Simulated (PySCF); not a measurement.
**Substituent chemical shifts**

Parent skeleton `[CH:1]1=[CH:2][c:3]2[cH:4][cH:5][cH:6][cH:7][c:8]2[CH2:9]1`; one hydrogen on atom 2 is replaced by X. Hydrogens on one atom are averaged.

[PySCF 2.14: GIAO PBE0/pcSseg-1 shieldings; structure optimised with PBE0-D3(BJ)/def2-SVP; in vacuum; one averaged value for each set of equivalent atoms; non-relativistic Hamiltonian; one conformer]

Scale: $^{13}$C (σref 184.41) against TMS (reference shieldings calculated alike).

Parent (X = H): C1 141.7, C2 140.9, C3 149.6, C4 126.3, C5 131.9, C6 130.1, C7 128.8, C8 148.7, C9 41.8 ppm. Effects are Δδ = δ(X) − δ(H), positive for deshielding.

Known members:
| X | C1 | C2 | C3 | C4 | C5 | C6 | C7 | C8 | C9 |
| --- | --- | --- | --- | --- | --- | --- | --- | --- | --- |
| CH2F | -6.9 | +8.5 | -3.4 | -3.6 | -0.1 | +0.4 | +0.6 | +1.5 | -1.3 |
| CH2SiH3 | -7.1 | +8.2 | -0.8 | -1.8 | -0.4 | +0.0 | +0.2 | +1.1 | -1.2 |
| SSiH3 | -10.8 | +4.4 | -0.7 | -1.5 | +0.1 | +0.9 | -0.2 | -0.9 | -0.5 |

Four more derivatives gave (Δδ, ppm):
```json
{"compound": "1", "C1": "-4.9", "C2": "+10.4", "C3": "-5.2", "C4": "+2.9", "C5": "-0.1", "C6": "+1.4", "C7": "+0.1", "C8": "+0.4", "C9": "-1.6"}
{"compound": "2", "C1": "-5.7", "C2": "+14.0", "C3": "-0.2", "C4": "-2.1", "C5": "-0.4", "C6": "-0.2", "C7": "+0.3", "C8": "+1.4", "C9": "-1.4"}
{"compound": "3", "C1": "+25.9", "C2": "-1.4", "C3": "+0.0", "C4": "+2.1", "C5": "+0.7", "C6": "+1.0", "C7": "+0.0", "C8": "-0.6", "C9": "+2.2"}
{"compound": "4", "C1": "+31.2", "C2": "+7.9", "C3": "-0.8", "C4": "+2.9", "C5": "+0.6", "C6": "+1.1", "C7": "+0.1", "C8": "-0.3", "C9": "+1.6"}
```

Their substituents are BCl2, BF2, C2H5, CHCl2. Which is which?

Results:

1: X = CHCl2 (ClC(Cl)C1=CCc2ccccc21); 2: X = C2H5 (CCC1=CCc2ccccc21); 3: X = BF2 (FB(F)C1=CCc2ccccc21); 4: X = BCl2 (ClB(Cl)C1=CCc2ccccc21).

Run times: 8 timed runs behind this (PBE0/pcSseg-1 NMR shielding; inputs of 17 to 23 atoms) took 27 s to 2.4 min of wall time each (median 75 s), on one thread of various Arm Neoverse processors (where recorded). Some hosts were shared with other jobs, which can slow a run.
